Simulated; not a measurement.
Values are calculated unless marked as measured or tabulated.
Dispersion coefficients C6 (hartree bohr^6) between ground-configuration atoms and ions, from the Casimir-Polder integral (3/pi) of alpha_A(iw) alpha_B(iw). Code: a radial shooting solver on a logarithmic mesh with Libxc functionals. Model: scalar-relativistic Kohn-Sham, LDA (Slater exchange, VWN5 correlation), spin-polarised, spherical densities, finite nucleus; open shells are filled with parallel spins first (spin-orbit coupling, left out, can overturn this in heavy ions); Fermi nuclear charge, rms radius of each element as measured or else 0.836 A^(1/3) + 0.57 fm. Response by self-consistent Sternheimer equations with the Hartree and adiabatic LDA kernel, the relativistic mass of each level held fixed and spin-orbit coupling left out. For heavy and open-shell atoms this level of theory can miss by tens of per cent.

\begin{tabular}{lrrrrrrr}
C6 & Ra & Gd & Sm & Pd2+ & Be & C3+ & Ga \\ \hline
Ra & 4158 &  &  &  &  &  &  \\
Gd & 2948 & 2109 &  &  &  &  &  \\
Sm & 3392 & 2408 & 2769 &  &  &  &  \\
Pd2+ & 265.6 & 201.3 & 216.7 & 36.83 &  &  &  \\
Be & 1027 & 741.1 & 840.2 & 70.85 & 263.6 &  &  \\
C3+ & 88.30 & 65.29 & 72.25 & 8.103 & 23.46 & 2.307 &  \\
Ga & 1386 & 1003 & 1133 & 105.2 & 355.6 & 32.59 & 485.5 \\
\end{tabular}

Static polarisabilities (bohr^3): Ra ([Rn] 7s2) 218.4, Gd ([Xe] 4f7 5d1 6s2) 140.0, Sm ([Xe] 4f6 6s2) 174.4, Pd2+ ([Kr] 4d8) 6.961, Be ([He] 2s2) 43.77, C3+ ([He] 2s1) 2.998, Ga ([Ar] 3d10 4s2 4p1) 59.45. The combination rule 2 Ca Cb / ((alpha_b/alpha_a) Ca + (alpha_a/alpha_b) Cb) gives 1135 for Ga-Sm, against 1133 from the integral.

Cost: 7 timed runs behind this took 0.15 to 2.4 s of wall time each (median 1.1 s), on one thread (processor not recorded).
